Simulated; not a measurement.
C$_{2}$H$_{3}$O$_{3}$, charge -1, singlet, at a GFN2-xTB geometry (a state made from the parent by changing its charge) (a gas-phase anion, which may not be bound at this level); BHLYP/STO-3G run with an electronic-structure code.

The input:
Input:
```yaml
crystal:
  periodic: [false, false, false]
  atoms:
    - {symbol: C, position_ang: [-1.76589659, -0.11200047, -0.02743657]}
    - {symbol: O, position_ang: [-0.53735807, -0.74233537, -0.16976307]}
    - {symbol: C, position_ang: [0.66761693, 0.10054869, 0.02363803]}
    - {symbol: O, position_ang: [1.68793855, -0.54610880, -0.12263381]}
    - {symbol: O, position_ang: [0.45977678, 1.27447752, 0.29095665]}
    - {symbol: H, position_ang: [-1.60536946, 0.94715191, 0.21412266]}
    - {symbol: H, position_ang: [-2.34484808, -0.58188131, 0.78119396]}
    - {symbol: H, position_ang: [-2.34296257, -0.18482680, -0.96100357]}
basis:
  gaussian:
    orbitals: STO-3G
hamiltonian:
  xc: {name: BHLYP}
total_charge: -1
accuracy: high
```

The log (banner, timings and long lists left out):

```
Functional definition: BHLYP
569 factors; integrals over basis functions are off by at most 4.5e-9 eV
mean field evaluation 1: about -8139.7445 eV, gradient 4.2e1 eV
mean field evaluation 2: about -8140.7594 eV, gradient 4.1e1 eV
mean field evaluation 4: about -8145.0176 eV, gradient 1.2e0 eV
mean field evaluation 8: about -8145.1363 eV, gradient 4.5e-2 eV
mean field evaluation 16: about -8145.1363 eV, gradient 3.5e-6 eV
mean field -8145.13632985 eV, -299.3282391502 hartree, gradient 2.9e-8 eV, S^2 0.000000; 0 other end points of the search recorded, 0 dependent functions left out
reference -8145.13634793 eV, -299.3282398149 hartree; 20, 20 occupied and 8, 8 virtual orbitals, 569 factors
Total energy: -8145.13634793 eV, -299.3282398149 hartree
```
